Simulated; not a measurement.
The gradient vanishes at this geometry of MoCl5.

```xyz
6

Mo    -0.0318    -0.0299     0.0004
Cl     1.8720    -0.3663    -1.1530
Cl     0.9838    -0.9657     1.8644
Cl    -0.9260     1.0200    -1.8650
Cl    -1.6548    -1.5600     0.0166
Cl    -0.2431     1.9019     1.1366
```
Charge 0, spin multiplicity 2.

Problem. Is this stationary point a minimum or a saddle point for B3LYP (VWN5)/def2-TZVP with def2 ECPs, unrestricted as run? Give the evidence from the Hessian.

Solution. Minimum. Harmonic wavenumbers (cm⁻¹): 47, 62, 140, 146, 176, 177 (the lowest ones). No other multiplicity that converged ends lower. At this point <S²> = 0.76. Spin–orbit coupling is left out, which matters for heavy atoms.
